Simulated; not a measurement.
Values are calculated unless marked as measured or tabulated.
Species: the francium ion Fr71+. Configuration: [Ne] 3s2 3p4.

Code: a radial shooting solver on a logarithmic mesh with Libxc functionals. Model: Dirac Kohn-Sham, LB94 model potential, spin-unpolarised, spherical densities, finite nucleus; open shells fill j = l - 1/2 first; Fermi nuclear charge, rms radius 5.6951 fm.

Energy parts (eV):
| part | energy |
|---|---|
| kinetic | 614808.28 |
| electron-nucleus | -1146126.00 |
| Hartree | 43858.25 |
(The LB94 potential has no energy functional, so no total or exchange-correlation energy is given.)

Orbitals (lengths in bohr, moments of r in powers of bohr; r(max) is where P^2 peaks):
orbital,occ.,eigenvalue (eV),<r^4>,<r^2>,r(max),<r>
1s1/2,2,-107668.9,2.609e-07,0.0003048,0.008947,0.01478
2s1/2,2,-24608.48,0.00003466,0.004441,0.05250,0.06083
2p1/2,2,-24002.52,0.00001998,0.003084,0.03790,0.04952
2p3/2,4,-21018.55,0.00003414,0.004198,0.04612,0.05880
3s1/2,2,-9823.847,0.0009761,0.02567,0.1424,0.1496
3p1/2,2,-9598.523,0.0008008,0.02273,0.1314,0.1395
3p3/2,2,-8801.934,0.001138,0.02737,0.1460,0.1537
3d3/2,0,-8511.470,0.0006510,0.01975,0.1103,0.1306
3d5/2,0,-8331.787,0.0007224,0.02095,0.1142,0.1349
4s1/2,0,-5229.147,0.01093,0.08898,0.2844,0.2805

The highest occupied level is 3p3/2 at -8801.9 eV. The electron density at the nucleus is 4.077e+06 e/bohr^3. For comparison, the ionisation energy in NIST's Atomic Spectra Database is 8800 eV (theoretical). In exact Kohn-Sham theory the highest level is minus the ionisation energy, but local and semilocal functionals leave it too shallow, through self-interaction and a potential that decays too fast; potentials with the right tail come closer. The density falls to 0.001 e/bohr^3 at r = 0.48 bohr. Summed over all electrons, <r^2> = 0.1840 bohr^2, which gives a Langevin (diamagnetic) susceptibility term of -0.146 x 10^-6 cm^3/mol.

Beside tabulated values, note that spin-unpolarised runs miss the spin-polarisation part of the exchange energy of open shells.

Timing: the calculation behind this needed 0.11 s of wall time on one thread (processor not recorded).
